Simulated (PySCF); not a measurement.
Predicted microwave data (PBE0-D3(BJ)/def2-SVP geometry optimisation, gas phase in PySCF 2.14.0) for one isomer of C7H14:

- Rotational constants: A = 4657, B = 1808, C = 1408 MHz
- Dipole components: |μa| = 0.04 D, |μb| = 0.00 D, |μc| = 0.01 D
- Inertial defect: -29.26 u·Å²
- κ: -0.75

**Question.** Which candidate fits, each taken in the one conformer that was computed?
A. `[CH3:1][CH2:2][CH2:3][CH2:4][CH:5]1[CH2:6][CH2:7]1` with C1–C2–C3–C4 180°, C2–C3–C4–C5 179°, C3–C4–C5–C6 -84°
B. `[CH3:1][CH:2]([CH3:3])[CH:4]1[CH2:5][CH2:6][CH2:7]1` with C1–C2–C4–C5 171°, C2–C4–C5–C6 -142°, C4–C5–C6–C7 19°, C5–C6–C7–C4 -19°, C2–C4–C7–C6 142°
C. `[CH3:1]/[CH:2]=[C:3](/[CH3:4])[CH2:5][CH2:6][CH3:7]` with C2–C3–C5–C6 -91°, C3–C5–C6–C7 -177°
D. `[CH2:1]=[C:2]([CH3:3])[CH2:4][CH:5]([CH3:6])[CH3:7]` with C1–C2–C4–C5 119°, C2–C4–C5–C6 177° (2,4-dimethyl-1-pentene)
E. `[CH3:1][CH2:2][CH2:3][CH:4]1[CH2:5][CH2:6][CH2:7]1` with C1–C2–C3–C4 -179°, C2–C3–C4–C5 174°, C3–C4–C5–C6 -142°, C4–C5–C6–C7 19°, C5–C6–C7–C4 -19°, C3–C4–C7–C6 142°
F. `[CH2:1]=[CH:2][CH2:3][CH2:4][CH2:5][CH2:6][CH3:7]` with C1–C2–C3–C4 119°, C2–C3–C4–C5 179°, C3–C4–C5–C6 180°, C4–C5–C6–C7 180°

**Answer.** B. It is CC(C)C1CCC1, an asymmetric top, point group Cs. The candidates at the same level (rigid rotor, commonest isotopes):

```tsv
SMILES	A (MHz)	B (MHz)	C (MHz)	μa (D)	μb (D)	μc (D)	Δ (u·Å²)	point group	rotor
C=CCCCCC	11847	783.0	774.1	0.42	0.00	0.12	-35.22	C1	near-prolate asymmetric top
C/C=C(/C)CCC	3306	1611	1180	0.22	0.04	0.04	-38.20	C1	asymmetric top
C=C(C)CC(C)C	4202	1506	1446	0.30	0.44	0.26	-106.39	C1	near-prolate asymmetric top
CCCCC1CC1	8756	973.2	935.2	0.09	0.03	0.07	-36.60	C1	near-prolate asymmetric top
CC(C)C1CCC1	4657	1808	1408	0.04	0.00	0.01	-29.26	Cs	asymmetric top
CCCC1CCC1	7408	1208	1115	0.07	0.01	0.08	-33.28	C1	near-prolate asymmetric top
```

`CCCC1CCC1` has A 59 % too high; `C=CCCCCC` has A 154 % too high; `CCCCC1CC1` has A 88 % too high; `C/C=C(/C)CCC` has A 29 % too low; `C=C(C)CC(C)C` has B 17 % too low. In the right answer the mirror of this Cs structure is the ac plane, so μb vanishes by symmetry. No structure here is proved a minimum.

Run times: 6 timed runs behind this (PBE0-D3(BJ)/def2-SVP geometry optimisation; inputs of 21 atoms) took 45 s to 2.3 min of wall time each (median 76 s), on one thread of various AMD EPYC, Arm Neoverse and Intel Xeon processors (where recorded). Some hosts were shared, so the times are rough.
